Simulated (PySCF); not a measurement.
Heteroatom series: benzo-fused heterole. Isolated molecules, 0 K electronic values unless said otherwise. Strings in code marks are SMILES.

The four lowest singlet excitations (Tamm–Dancoff). Calculation: PySCF 2.14.0 with ωB97X-D3(BJ)/def2-TZVP // PBE0-D3(BJ)/def2-SVP. Excitations are Tamm–Dancoff values on a coarser integration grid. The basis has no diffuse functions, so Rydberg states are missing or too high.

```csv
state,energy (eV),wavelength (nm),oscillator strength
S1,4.90,253,0.116
S2,5.21,238,0.041
S3,6.01,206,0.000
S4,6.68,186,0.206
```

Task: Which member gives these states?
(A) `F[Si]1(F)C=Cc2ccccc21`
(B) `c1ccc2[nH]ccc2c1`
(C) `C=C1C=Cc2ccccc21`
(D) `[CH]1=Cc2cccc[c]2[GeH2]1`

Result: D, `[CH]1=Cc2cccc[c]2[GeH2]1`
